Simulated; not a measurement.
Program: an electronic-structure code.

Input file:

```yaml
crystal:
  lattice:
    - [0.0, 5.43, 5.43]
    - [5.43, 0.0, 5.43]
    - [5.43, 5.43, 0.0]
  atoms:
    - { symbol: Si, position: [-0.00204403, 0.00045804, 0.00113539] }
    - { symbol: Si, position: [0.12741342, 0.12260716, 0.12336633] }
    - { symbol: Si, position: [0.00276185, -0.00730145, 0.50262984] }
    - { symbol: Si, position: [0.12742278, 0.12264349, 0.6272985] }
    - { symbol: Si, position: [0.00273476, 0.50187486, -0.00647653] }
    - { symbol: Si, position: [0.12741363, 0.62662058, 0.12336655] }
    - { symbol: Si, position: [0.002762, 0.50191795, 0.50263002] }
    - { symbol: Si, position: [0.12553945, 0.62454567, 0.62537787] }
    - { symbol: Si, position: [0.5012541, 0.00043297, 0.00112685] }
    - { symbol: Si, position: [0.62541521, 0.12464904, 0.12529363] }
    - { symbol: Si, position: [0.50126009, 0.00045617, 0.49783515] }
    - { symbol: Si, position: [0.62350203, 0.12260221, 0.62728563] }
    - { symbol: Si, position: [0.50125426, 0.49719301, 0.00112707] }
    - { symbol: Si, position: [0.62348539, 0.62658938, 0.12334314] }
    - { symbol: Si, position: [0.49368402, 0.50186581, 0.50259232] }
    - { symbol: Si, position: [0.62350222, 0.62661769, 0.6272859] }
    - { symbol: Li, position: [0.8755697, 0.37452121, 0.37539664] }
total_charge: 1
basis:
  ecutwfc: 420.0
kpoints:
  mp_grid: { grid: [2, 2, 2] }
hamiltonian:
  xc: pbe
  pseudopotentials: { kind: paw, paw: { folder: soft_1 } }
scf:
  occupations: { method: gaussian, width: 0.05 }
  lower_state_search: "off"
  max_iter: 87
neb:
  images: 4
  f_tol: 0.05
  max_iterations: 8
  order_check: false
  climbing: false
  final_atoms:
    - { symbol: Li, position: [1.24992117, 0.24951846, 0.2503404] }
    - { symbol: Si, position: [0.6241199, 0.62381561, 0.62444924] }
    - { symbol: Si, position: [0.49994319, 0.49965451, 0.50024421] }
    - { symbol: Si, position: [0.6241233, 0.62381785, 0.12770127] }
    - { symbol: Si, position: [0.5019235, 0.50158444, -0.0017083] }
    - { symbol: Si, position: [0.6241114, 0.12711369, 0.6244345] }
    - { symbol: Si, position: [0.50189997, -0.00234417, 0.50226496] }
    - { symbol: Si, position: [0.63177685, 0.12232995, 0.12299675] }
    - { symbol: Si, position: [0.50190469, -0.00234156, -0.00172662] }
    - { symbol: Si, position: [0.12740091, 0.62381267, 0.62444073] }
    - { symbol: Si, position: [-0.0020387, 0.50157483, 0.5022774] }
    - { symbol: Si, position: [0.12266912, 0.63139926, 0.1230162] }
    - { symbol: Si, position: [-0.00203481, 0.50157809, -0.00171831] }
    - { symbol: Si, position: [0.12263479, 0.12231637, 0.63217125] }
    - { symbol: Si, position: [-0.00205009, -0.00234805, 0.50225224] }
    - { symbol: Si, position: [0.12263948, 0.12232005, 0.12298269] }
    - { symbol: Si, position: [-7.493e-05, -0.00045492, 0.00032202] }
```

Command:

```bash
$ dft run input.yaml --threads 1 --pin off --max-ram 3072MiB --backend cpu --events-out ev --progress --plain --runs-dir out
```

**Question.** What happens when this is run?

**Answer.** The program refused the input.

```
Error: 2 input errors — fix all and re-run
  1. invalid value for `neb.final_atoms`: atom 0 is Li but atom 0 of crystal.atoms is Si — the final endpoint must list the same atoms in the same order
  2. invalid value for `neb.final_atoms`: atom 16 is Si but atom 16 of crystal.atoms is Li — the final endpoint must list the same atoms in the same order
```

The PBE path search behind this (17 atoms in its input) lasted 0.02 s of wall time on one thread of Intel Xeon 6975P-C (Granite Rapids). The host was shared, and the program was a development build.
